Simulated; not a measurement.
Input (BHLYP/def2-TZVPD):

Input:
```yaml
crystal:
  periodic: [false, false, false]
  atoms:
    - {symbol: Mn, position_ang: [-0.28852277, -0.33413064, -0.25922933]}
    - {symbol: O, position_ang: [0.71922246, 0.91278582, 0.65440685]}
    - {symbol: H, position_ang: [1.45928965, 1.05097957, 1.24547836]}
basis:
  gaussian:
    orbitals: def2-TZVPD
hamiltonian:
  xc: {name: BHLYP}
total_charge: -1
magnetization: {spin_polarized: true, initial_magnetization: 5}
```

End of the output:

```
integrals: 0.03 GiB planned
834 factors; their error is unknown
mean field: 0.36 GiB planned
mean field evaluation 1: about -33380.7886 eV, gradient 2.3e1 eV
mean field evaluation 2: about -33380.8375 eV, gradient 3.3e1 eV
mean field evaluation 4: about -33383.5463 eV, gradient 3.2e0 eV
mean field evaluation 8: about -33383.6072 eV, gradient 1.2e-1 eV
mean field evaluation 16: about -33384.0182 eV, gradient 1.2e-3 eV
mean field evaluation 32: about -33383.2231 eV, gradient 3.2e0 eV
mean field -33384.01824437 eV, -1226.8400419803 hartree, gradient 7.6e-6 eV, S^2 8.774718; 3 other end points of the search recorded, 0 dependent functions left out
reference -33384.01836260 eV, -1226.8400463253 hartree; 20, 15 occupied and 77, 82 virtual orbitals, 834 factors
Total energy: -33384.01836260 eV, -1226.8400463253 hartree
```

This state (charge -1, sextet) is run at the relaxed geometry of the species with charge 0 and multiplicity 7.
